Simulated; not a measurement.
System: C5H6S, charge 0, singlet. C5H6S (SMILES Cc1cccs1).
B3LYP-D3(BJ)/def2-TZVP minimum from the program:
```xyz
12

C     -2.2699    -0.0970    -0.0421
C     -0.7851    -0.1672     0.1103
C     -0.0546    -0.9890     0.9212
C      1.3509    -0.7886     0.8161
C      1.6750     0.1876    -0.0773
S      0.2663     0.8686    -0.7962
H     -2.6587     0.8896     0.2198
H     -2.7418    -0.8285     0.6140
H     -2.5835    -0.3123    -1.0661
H     -0.5118    -1.7181     1.5759
H      2.0842    -1.3465     1.3804
H      2.6534     0.5441    -0.3533
```

Quantity: enthalpy of formation at 298 K (by atomisation, with harmonic B3LYP-D3(BJ) thermal terms and the atoms' measured values of the G2/97 table; no spin-orbit terms), in kcal/mol. Open shells are spin-unrestricted; no spin-orbit coupling. CBS(X,Y): correlation extrapolated as X^-3, Hartree-Fock from the larger set. The functionals are non-relativistic, so their misses hold any scalar relativity. '+ core + X2C': CCSD(T) terms for core correlation (cc-pwCVTZ, 1s frozen past Ne) and scalar relativity (cc-pVTZ-DK). The restricted determinant of C5H6S (Cc1cccs1, singlet) is unstable towards broken spin symmetry in at least one set run.

Measured: 20.0 kcal/mol, 83.5 kJ/mol (CRC Handbook, as tabulated in the package chemicals); atomic spin-orbit terms, which the calculations lack, would raise the computed values.

### Question
How far off this value is PBE/def2-TZVPD, in which direction, and which of these levels come nearer: r2SCAN/def2-TZVPD, PBE0/def2-TZVPD, CCSD(T)/CBS(cc-pV(T+d)Z,cc-pV(Q+d)Z) + core + X2C?

### Answer
PBE gives -16.9 kcal/mol, 36.9 kcal/mol below it. Errors of the others: r2SCAN/def2-TZVPD -7.3; PBE0/def2-TZVPD -13.4; CCSD(T)/CBS(cc-pV(T+d)Z,cc-pV(Q+d)Z) + core + X2C -2.1 kcal/mol. Nearer than PBE: r2SCAN/def2-TZVPD, PBE0/def2-TZVPD, CCSD(T)/CBS(cc-pV(T+d)Z,cc-pV(Q+d)Z) + core + X2C.
